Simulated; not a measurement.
Reactions of `[CH3][Al]([SH])[SH]`.

Calculated with an electronic-structure code (gas phase, PBE0-D4/def2-TZVP geometries, no zero-point term in ΔE). CBS: MP2 limit from def2 TZ/QZ plus the TZ coupled-cluster correction, frozen cores. This one scheme is used for every species. DFT in def2-TZVPP. B3LYP here is the variant with VWN-RPA as its local correlation; programs differ in this. def2 core potentials past Kr. For Ga, Sb, Se, Sn outer-core shells are correlated without core-valence functions, which leaves a few kJ/mol of doubt a bond. Scalar relativity is left out up to krypton. One conformer a species, not always the lowest.

```csv
reaction,CCSD(T)/CBS(def2) (kJ/mol)
`[CH3][Al]([SH])[SH]` + `NCO[SiH3]` → `[NH2][Al]([SH])[SH]` + `CCO[SiH3]`,-95
`[CH3][Al]([SH])[SH]` + `C[O][Ga]([CH3])[Cl]` → `[CH3][Al]([SH])[Cl]` + `C[O][Ga]([CH3])[SH]`,-25
`[CH3][Al]([SH])[SH]` + `[CH3][Sn][SH]` → `[SH][Al]([SH])[SH]` + `[CH3][Sn][CH3]`,30
`[CH3][Al]([SH])[SH]` + `[SiH3][SbH][Cl]` → `[SH][Al]([SH])[Cl]` + `[CH3][SbH][SiH3]`,-74
`[CH3][Al]([SH])[SH]` + `C1N[SiH2]S1` → `[SH][AlH][SH]` + `C[SiH]1NCS1`,?
`[CH3][Al]([SH])[SH]` + `NC([SiH3])S` → `CNC([SiH3])S` + `[SH][AlH][SH]`,?
`[CH3][Al]([SH])[SH]` + `FC1NBO1` → `[CH3][Al]([F])[SH]` + `SC1NBO1`,-69
`[CH3][Al]([SH])[SH]` + H₂O → `[OH][Al]([SH])[SH]` + CH₄,-131
`[CH3][Al]([SH])[SH]` + `[NH2][AlH][SiH3]` → `[CH3][Al]([NH2])[SH]` + `[SiH3][AlH][SH]`,2
`[CH3][Al]([SH])[SH]` + `O[SiH2][SeH]` → `CO[SiH2][SeH]` + `[SH][AlH][SH]`,?
```

Problem. Fill in the missing values. (Estimate.)

Solution. Computed: `[CH3][Al]([SH])[SH]` + `C1N[SiH2]S1` → `[SH][AlH][SH]` + `C[SiH]1NCS1`: -6.6 kJ/mol; `[CH3][Al]([SH])[SH]` + `NC([SiH3])S` → `CNC([SiH3])S` + `[SH][AlH][SH]`: +75.3 kJ/mol; `[CH3][Al]([SH])[SH]` + `O[SiH2][SeH]` → `CO[SiH2][SeH]` + `[SH][AlH][SH]`: +107.3 kJ/mol.

Largest T1 diagnostic: 0.015, for `[CH3][Sn][SH]`.

Wall times of runs on species here (3 to 14 atoms): PBE0-D4/def2-TZVPP single point (29 runs), 0.2 to 18 s each on 2 to 4 threads, plus one NVIDIA H100 GPU for one of the runs; PBE0-D4/def2-TZVP vibrational analysis (25 runs), 0.8 s to 3.6 min each on 2 to 4 threads, plus one NVIDIA H100 GPU for one of the runs. They ran on various AMD EPYC, Arm Neoverse and Intel Xeon processors (where recorded). Some hosts and some GPUs were shared with other jobs. The program was a development build.
